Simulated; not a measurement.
These are the eigenvalues of the occupied orbitals of an atom or ion with whole-number occupations (hartree). All-electron calculation, scalar-relativistic Kohn-Sham, exchange-only PBE, spin-polarised, spherical densities, finite nucleus; Fermi nuclear charge, rms radius of each element as measured or else 0.836 A^(1/3) + 0.57 fm. Program: a radial shooting solver on a logarithmic mesh with Libxc functionals.

orbital  eigenvalue
1s        -7061.298
2s        -1437.223
2p        -1079.967
3s        -384.8867
3p        -289.5813
3d        -231.6527
4s        -109.6424
4p        -78.80815
4d        -56.77172
4f        -36.30964
5s        -28.21361
5p        -17.95893
5d         -9.94615
6s         -4.94521
5f         -2.62361
6p         -2.20835
7s         -0.30806
6d         -0.26015

Which element is it, and in what charge state? The configuration may be excited. Open shells, if any, are filled with parallel spins first.

Answer. Z = 112, copernicium, charge 0: Cn in [Rn] 5f14 6d10 7s2. The list shows which subshells hold electrons but not how many an open one holds; the 1s level, -7061.3 hartree, gives Z - s = 118.8 by -(Z - s)^2/2, which with screening and relativity narrows Z to a few neighbours, and the depths of the outer levels then fix element, charge and occupations together.

Time and hardware: the run behind this took 0.35 s of wall time on one thread (processor not recorded).
